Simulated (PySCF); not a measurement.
Isomers of C3H9N3Si2. Method used: PySCF 2.14.0, density-fitted response routines, TDDFT PBE0/def2-SVPD, vertical, gas phase, core orbitals frozen in the response. Geometries: GFN2-xTB; one conformer of each isolated species. Triplets are in the Tamm–Dancoff approximation. 'Strongest' means the level of largest summed f among the lowest 8 singlets; it needn't be the same kind of state in each.

Question: Rank by computed lowest triplet energy, lowest first.
A. `[SiH2](C#N)[Si@@](N=C)(N)C`
B. `N#C[C@@H]1C[Si@H]1[SiH](N)N`
C. `CN1C[Si@H](C#N)N[SiH2]1`
D. `C(#N)[C@@H]1C[Si@H](N[SiH2]1)N`

Answer: A (3.39 eV), B (4.11 eV), C (4.78 eV), D (6.00 eV).

| SMILES | T1 (eV) | first f ≥ 0.01 (nm) | S1 (eV) | gap (eV) | HOMO (eV) | strongest (eV) | S1 mainly |
| --- | --- | --- | --- | --- | --- | --- | --- |
| C=N[Si@@](C)(N)[SiH2]C#N | 3.39 | 234 | 3.98 | 5.94 | -7.02 | 6.14 | H→L (93%) |
| N#C[C@@H]1C[Si@H]1[SiH](N)N | 4.11 | 233 | 5.33 | 6.09 | -7.18 | 5.33 | H→L (83%) |
| CN1C[Si@H](C#N)N[SiH2]1 | 4.78 | 213 | 4.83 | 5.86 | -6.64 | 6.13 | H→L (98%) |
| N#C[C@@H]1C[Si@@H](N)N[SiH2]1 | 6.00 | 197 | 6.30 | 7.64 | -7.69 | 6.54 | H→L (77%) |

H and L stand for HOMO and LUMO.

- `C=N[Si@@](C)(N)[SiH2]C#N`: Löwdin shares by element: HOMO nitrogen 49% or more, silicon 17%, carbon 14% or more (atoms not listed hold the other 19%); LUMO carbon 38% or more, nitrogen 28% or more, silicon 8% or more, hydrogen 6% or more (atoms not listed hold the other 21%).
- `N#C[C@@H]1C[Si@H]1[SiH](N)N`: Löwdin shares by element: HOMO carbon 36% or more, silicon 23% or more, nitrogen 16% or more (atoms not listed hold the other 24%); LUMO silicon 53%, carbon 17% or more (atoms not listed hold the other 30%).
- `CN1C[Si@H](C#N)N[SiH2]1`: Löwdin shares by element: HOMO nitrogen 54% or more, carbon 17% or more, silicon 8% or more (atoms not listed hold the other 21%); LUMO nitrogen 26% or more, silicon 24% or more, carbon 22% or more (atoms not listed hold the other 28%).
- `N#C[C@@H]1C[Si@@H](N)N[SiH2]1`: Löwdin shares by element: HOMO nitrogen 62% or more, silicon 15% (atoms not listed hold the other 23%); LUMO silicon 41%, hydrogen 18% or more (atoms not listed hold the other 41%).

Run times: 4 timed runs behind this (TDDFT PBE0/def2-SVPD; inputs of 17 atoms) took 93 s to 1.7 min of wall time each, on one thread of Arm Neoverse N1. The hosts were shared with other jobs, which can slow a run.
